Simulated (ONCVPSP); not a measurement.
# Ra (Z = 88), ONCV: configuration errors across variants

ONCVPSP 4.0.1 input, shortened (lines: element, Z, core and valence counts, functional; n l f; lmax; l rc ep ncon nbas qcut; lloc lpopt rc5 dvloc0; l nproj debl; icmod fcfact rcfact), PBEsol, scalar-relativistic:

```
  Ra 88.00   13    3  -116133      upf
    1    0    2.00
    2    0    2.00
    2    1    6.00
    3    0    2.00
    3    1    6.00
    3    2   10.00
    4    0    2.00
    4    1    6.00
    4    2   10.00
    4    3   14.00
    5    0    2.00
    5    1    6.00
    5    2   10.00
    6    0    2.00
    6    1    6.00
    7    0    2.00
    2
    0    2.35    0.00    3    6    5.20
    1    2.70    0.00    4    8    6.30
    2    2.95    0.15    3    6    3.20
    4    5    2.05    0.00
    0    2    0.70
    1    1    3.40
    2    1    1.10
    0    0.00    0.00
```

In the d channel the program set the typed energies aside and used 0.050 Ha.

All-electron excitation energies from the reference (eV): (1) 6s2 6p6 7s1 5.472; (2) 6s2 6p6 7s0 15.547; (3) 6s2 6p6 7s1.5 2.184; (4) 6s2 6p6 7s0 7p1 8.537.

5 further variants failed, have other tests or too few solved ones, and are left out.

Errors AE − PS in meV (a dash: test not solved or not reliable):

```tsv
change	(1)	(2)	(3)	(4)	bound ghosts	GHOST(+) flags above zero
base	-0.8	-1.5	-0.3	+41	none	s
all radii scaled by about 1.03 (s 2.42, p 2.78, d 3.04 bohr); local potential polynomial inside 2.12 bohr (lpopt 5, dvloc0 0 Ha)	-0.9	-1.6	-0.3	+41	none	s
all radii scaled by about 1.15 (s 2.70, p 3.10, d 3.38 bohr); local potential polynomial inside 2.34 bohr (lpopt 5, dvloc0 0 Ha)	-0.9	-2.1	-0.3	+23	none	s
all radii scaled by about 1.26 (s 2.96, p 3.40, d 3.72 bohr); local potential polynomial inside 2.58 bohr (lpopt 5, dvloc0 0 Ha)	-1.0	-2.1	-0.4	+71	none	s
```

Q: Give the same row for: all radii scaled by about 1.08 (s 2.54, p 2.92, d 3.20 bohr); local potential polynomial inside 2.22 bohr (lpopt 5, dvloc0 0 Ha).

A: -0.9, -1.7, -0.3, +38; bound ghosts: none; GHOST(+) flags above zero: s.

Cost: 5 timed runs behind this needed 4.8 to 5.2 s of wall time each (median 4.9 s), on one thread (processor not recorded).
